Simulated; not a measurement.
Results of a calculation; reference values are marked as such.
Correlation energies from several functionals, in hartree. Species: Sr [Kr] 5s2; Lr3+ [Rn] 5f14; As [Ar] 3d10 4s2 4p3; Pr23+ [Kr]. Code: a radial shooting solver on a logarithmic mesh with Libxc functionals. Model: non-relativistic Kohn-Sham, exchange-only B88, spin-polarised, spherical densities, point nucleus. Every spin shell is full or empty, so the densities are truly spherical. Functionals are evaluated on that one density, not self-consistently.

| functional | Sr | Lr3+ | As | Pr23+ |
|---|---|---|---|---|
| PW92 | -3.4394 | -10.978 | -2.9252 | -4.0720 |
| VWN5 | -3.4545 | -11.021 | -2.9393 | -4.0883 |
| PBE | -1.8465 | -6.6179 | -1.5559 | -2.0351 |
| LYP | -1.8341 | -5.6293 | -1.5557 | -1.9692 |
| PW91 | -2.0035 | -7.0783 | -1.6896 | -2.2614 |
| OP (B88) | -1.7650 | -5.5626 | -1.4950 | -1.9444 |
| revTPSS | -1.8807 | -6.6582 | -1.5836 | -2.0567 |
| SCAN | -1.8548 | -6.6765 | -1.5681 | -2.0381 |
| B95 | -2.2295 | -8.2972 | -1.8571 | -2.7317 |
| Tao-Mo | -1.7664 | -6.5017 | -1.4839 | -1.9636 |

Time and hardware: 4 timed runs behind this took 0.27 to 0.54 s of wall time each, on one thread (processor not recorded).
